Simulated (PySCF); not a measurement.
CF2 (SMILES F[C]F), singlet, geometry from GFN2-xTB.

The PySCF input:
```python
from pyscf import gto, scf, dft, solvent

mol = gto.Mole()
mol.atom = '''
    F    -1.034387   -0.205690    0.027185
    C    -0.003952    0.589579    0.034005
    F     1.037022   -0.187362   -0.049854
'''
mol.basis = '6-31+g*'
mol.charge = 0
mol.spin = 0
mol.verbose = 4
mol.build()

mf = dft.RKS(mol)
mf.xc = 'm062x'
mf = mf.PCM()
mf.with_solvent.method = 'IEF-PCM'
mf.with_solvent.eps = 1.8819
mf.kernel()
mf.analyze()
```

Problem. Give the total energy at the level M062X/6-31+G*, IEF-PCM(n-hexane) (PySCF).

Solution. -237.6245 Eh

Problem. What number of basis functions does M062X/6-31+G*, IEF-PCM(n-hexane) give?

Solution. 54

Problem. Estimate the HOMO-LUMO gap that M062X/6-31+G*, IEF-PCM(n-hexane) returns for this input.

Solution. 9.14 eV

Problem. What is the computed dipole moment (M062X/6-31+G*, IEF-PCM(n-hexane))?

Solution. 0.52 D

Problem. Predict the nuclear repulsion energy from M062X/6-31+G*, IEF-PCM(n-hexane).

Solution. 64.5844 Eh
